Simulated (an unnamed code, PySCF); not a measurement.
Stretching the O4–H5 bond in GaH5O2 (SMILES O.[OH][GaH2]) (multiplicity 1 held, fragments rigid). Energies count from the point at 0.961 Å.
Geometry at that point (charge 0, multiplicity 1):
```xyz
8

Ga     0.46839    -0.26021    -0.16402
H      0.85843    -1.55716     0.62069
H      1.42237     0.76880    -0.85817
O     -1.26455    -0.20658    -0.81974
H     -1.73154    -1.04570    -0.78509
O     -0.44062     1.07213     1.32455
H     -1.26637     0.98198     0.80446
H     -0.16173     1.99418     1.26411
```

U- levels take the lowest unrestricted solution at each point, which mixes spins at long bonds. Active spaces are followed from a long bond inwards. Curves can end on different states.

Correlated levels freeze the cores. Filled d and f shells under p-block atoms count as core. Rows in LANL2DZ carry no dispersion term and start afresh at each structure. LANL2DZ brings its own core potentials from Na on.

The values were computed with the unnamed code; PySCF for LANL2DZ rows. Each number belongs to the level named beside it.

### Question
What energy at R = 3.075 Å does U-B3LYP/LANL2DZ give?

### Answer
113.1 kcal/mol

### Question
Estimate the energy at R = 3.075 Å that FIC-MRCISD+Q on CASSCF(4,3)/cc-pVTZ returns for this input.

### Answer
119.5 kcal/mol

Doubts at one or more of the structures used: a spin-contaminated determinant (U-B3LYP/LANL2DZ); active orbitals that take no part (FIC-MRCISD+Q on CASSCF(4,3)/cc-pVTZ).
